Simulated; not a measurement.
Task: Coulomb parameter of the 4f shell of the erbium ion Er3+ in the model configuration [Xe] 4f10 6s1, as a second difference U = [E(n + 0.5) + E(n - 0.5) - 2 E(n)] / (0.5)^2 with all orbitals relaxed. "Bare": the charge of the atom changes with n. "Screened": the 6s shell takes up the change at fixed total charge, which measures U(4f,4f) + U(6s,6s) - 2 U(4f,6s). Method: Dirac Kohn-Sham, PBE, spin-unpolarised, spherical densities, point nucleus; open shells are shared between the two j in proportion to 2j + 1; computed with a radial shooting solver on a logarithmic mesh with Libxc functionals. Estimate both.

Result: U(bare) = 20.961 eV, U(screened by 6s) = 8.962 eV.

Cost: 5 timed runs behind this took 0.16 to 0.17 s of wall time each (median 0.16 s), on one thread (processor not recorded).
